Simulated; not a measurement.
Reactions of C2H2BrCl (`C=C(Cl)Br`).

Computed with an electronic-structure code on PBE0-D4/def2-TZVP structures; ΔE is electronic, products minus reactants. CCSD(T)/CBS adds triple-zeta CCSD(T) − MP2 to the extrapolated MP2 energy (def2 sets, frozen cores). This one scheme is used for every species, atoms too. DFT in def2-TZVPP. No spin–orbit coupling; open shells (•) take unrestricted orbitals. Spin–orbit coupling would lower the free atoms: a little for C, Cl; clearly for Br. For Br outer-core shells are correlated without core-valence functions, so the limit isn't a true one: a few kJ/mol of doubt a bond, and 10 to 20 or more in all where bonds break to atoms. Scalar relativity is left out up to krypton. Each species was taken in one conformer, which may not be the lowest.

```json
{"reaction": "`C=C(Cl)Br` → Br• + 2 C• + Cl• + 2 H•", "ωB97M-V (kcal/mol)": "508.2", "MP2/CBS(def2) (kcal/mol)": "525.5", "r2SCAN-D4 (kcal/mol)": "512.8", "ωB97X-V (kcal/mol)": "506.6", "CCSD(T)/CBS(def2) (kcal/mol)": "508.1"}
{"reaction": "`C=C(Cl)Br` + `N[SiH3]` → `C=C(Br)N[SiH3]` + HCl", "ωB97M-V (kcal/mol)": "-8.4", "MP2/CBS(def2) (kcal/mol)": "-8.1", "r2SCAN-D4 (kcal/mol)": "-8.7", "ωB97X-V (kcal/mol)": "-8.5", "CCSD(T)/CBS(def2) (kcal/mol)": "-8.1"}
{"reaction": "`C=C(Cl)Br` + `[SiH3]S` → `C=C(Cl)S[SiH3]` + HBr", "ωB97M-V (kcal/mol)": "-4.6", "MP2/CBS(def2) (kcal/mol)": "-5.1", "r2SCAN-D4 (kcal/mol)": "-4.7", "ωB97X-V (kcal/mol)": "-4.3", "CCSD(T)/CBS(def2) (kcal/mol)": "-4.8"}
{"reaction": "`C=C(Cl)Br` + CH₃OH → `C=C(Br)OC` + HCl", "ωB97M-V (kcal/mol)": "-5.5", "MP2/CBS(def2) (kcal/mol)": "-3.6", "r2SCAN-D4 (kcal/mol)": "-6.3", "ωB97X-V (kcal/mol)": "-5.7", "CCSD(T)/CBS(def2) (kcal/mol)": "-4.6"}
{"reaction": "`C=C(Cl)Br` + H₂S → `C=C(S)Cl` + HBr", "ωB97M-V (kcal/mol)": "-4.5", "MP2/CBS(def2) (kcal/mol)": "-4.3", "r2SCAN-D4 (kcal/mol)": "-4.8", "ωB97X-V (kcal/mol)": "-4.4", "CCSD(T)/CBS(def2) (kcal/mol)": "-4.4"}
```

Largest T1 diagnostic: 0.012, for `C=C(Cl)S[SiH3]`.

Wall times of runs on species here (2 to 11 atoms): PBE0-D4/def2-TZVPP single point (11 runs), 0.2 to 4.9 s each; r2SCAN-D4/def2-TZVPP single point (11 runs), 0.45 to 7 s each; wB97X-V/def2-TZVPP single point (11 runs), 0.45 to 12 s each; wB97M-V/def2-TZVPP single point (11 runs), 0.7 to 18 s each; CCSD(T)/def2-TZVPP single point (11 runs), 0.25 s to 5.9 min each; PBE0-D4/def2-TZVP vibrational analysis (8 runs), 1.5 to 75 s each. They ran on 2 to 4 threads of various AMD EPYC and Arm Neoverse processors (where recorded). Some hosts were shared with other jobs. The program was a development build.
